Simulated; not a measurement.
The numbers below are computed, except where a source is named.
K I, 19 electrons, occupied as [Ne] 3s1 3p6 4s1 4f1 (not the ground configuration).

Level of theory: non-relativistic Kohn-Sham, SOGGA, spin-polarised, spherical densities, point nucleus; open shells are filled with parallel spins first (a radial shooting solver on a logarithmic mesh with Libxc functionals).

Energy parts (eV):
| part | energy |
|---|---|
| total | -16253.772 |
| kinetic | 16237.203 |
| electron-nucleus | -38391.771 |
| Hartree | 6765.879 |
| exchange-correlation | -865.083 |

Orbitals (lengths in bohr, moments of r in powers of bohr):
| orbital | occ. | eigenvalue (eV) | <r^2> | <r^4> |
|---|---|---|---|---|
| 1s up | 1 | -3514.656 | 0.008948 | 0.0002056 |
| 1s down | 1 | -3514.269 | 0.008948 | 0.0002056 |
| 2s up | 1 | -364.3104 | 0.1805 | 0.05802 |
| 2s down | 1 | -363.9155 | 0.1803 | 0.05784 |
| 2p up | 3 | -294.0849 | 0.1531 | 0.04910 |
| 2p down | 3 | -293.6836 | 0.1529 | 0.04889 |
| 3s up | 1 | -47.2811 | 1.767 | 5.056 |
| 3s down | 0 | -45.7419 | 1.785 | 5.164 |
| 3p up | 3 | -30.5568 | 2.165 | 8.191 |
| 3p down | 3 | -29.1249 | 2.193 | 8.405 |
| 3d up | 0 | -7.1436 | 5.266 | 66.12 |
| 4s up | 1 | -7.1398 | 15.71 | 376.2 |
| 3d down | 0 | -5.8917 | 5.163 | 61.88 |
| 4p up | 0 | -4.2913 | 23.33 | 864.8 |
| 5s up | 0 | -1.6500 | 116.0 | 19810 |
| 4f up | 1 | -0.4499 | 296.5 | 120200 |

The highest occupied level is 4f up at -0.450 eV. The configuration is held as typed, so some empty levels lie below it. Summed over all electrons, <r^2> = 328.4 bohr^2, which gives a Langevin (diamagnetic) susceptibility term of -260 x 10^-6 cm^3/mol. The density falls to 0.001 e/bohr^3 at r = 4.39 bohr. Virial ratio -V/T = 2.00102. The spin density at the nucleus is 24.08 e/bohr^3 (1s 0.23, 2s 0.03, 3s 21.50, 4s 2.32), a Fermi contact field of 1.26e+03 T. The electron density at the nucleus is 4516 e/bohr^3. Spin moment in Bohr magnetons: 3.

Time and hardware: the run behind this took 0.29 s of wall time on one thread (processor not recorded).
